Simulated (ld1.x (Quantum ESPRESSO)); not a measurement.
Which change was made? (At, TM)

At, norm-conserving Troullier–Martins (Kleinman–Bylander form), made with ld1.x (Quantum ESPRESSO) 7.5 (PBE, fully relativistic). Core [Xe] 4f14 5d10, reference 6s2 6p5. Waves: 6s (bound): rc 1.65 bohr; 6p (bound): rc 1.90 bohr. Local part: the p channel. Core correction: none.

Open shells are filled in proportion to 2j + 1 (rel_dist='average').

Cutoffs, loose and tight: the cutoffs (Ry, on a coarse ladder) from which the occupation-weighted sum of valence levels, in a spherical-Bessel basis at the reference potential, stays within 10 and 1 mRy of its value at 400 Ry. They do not see the model core or the augmentation charge, which bear on the density cutoff. Test errors are all-electron minus pseudo excitation energies from the reference, over the configurations 6s2 6p4; 6s2 6p3; 6s2 6p2; 6s1 6p5; 6s2 6p1; 6s1 6p6; 6s2 6p4.5; variants that change the core or the reference have their own tests.

The base gives: outcome: generated, misses its reference levels by 2.21 eV; cutoff, loose: 35 Ry; cutoff, tight: 70 Ry; bound ghosts: none; largest test error (meV): +1137.

Task: After one change the result is: outcome: generated, misses its reference levels by 2.16 eV; cutoff, loose: 30 Ry; cutoff, tight: 60 Ry; bound ghosts: none; largest test error (meV): +746. Which change was it?
A. all radii scaled by about 1.39 (s 2.30, p 2.64 bohr)
B. all radii scaled by about 1.03 (s 1.70, p 1.96 bohr)
C. all radii scaled by about 1.15 (s 1.90, p 2.18 bohr)
D. all radii scaled by about 0.81 (s 1.34, p 1.54 bohr)

Result: B. The others give: all radii scaled by about 1.15 (s 1.90, p 2.18 bohr) → outcome: generated, misses its reference levels by 2.14 eV; cutoff, loose: 30 Ry; cutoff, tight: 55 Ry; bound ghosts: none; largest test error (meV): +589 | all radii scaled by about 0.81 (s 1.34, p 1.54 bohr) → outcome: generated, misses its reference levels by 2.55 eV; cutoff, loose: 140 Ry; cutoff, tight: 230 Ry; bound ghosts: s; largest test error (meV): +4466 | all radii scaled by about 1.39 (s 2.30, p 2.64 bohr) → outcome: generated, misses its reference levels by 2.14 eV; cutoff, loose: 25 Ry; cutoff, tight: 40 Ry; bound ghosts: none; largest test error (meV): +605.

Run times: 5 timed runs behind this took 2.2 to 3.6 s of wall time each (median 2.3 s), on one thread (processor not recorded).
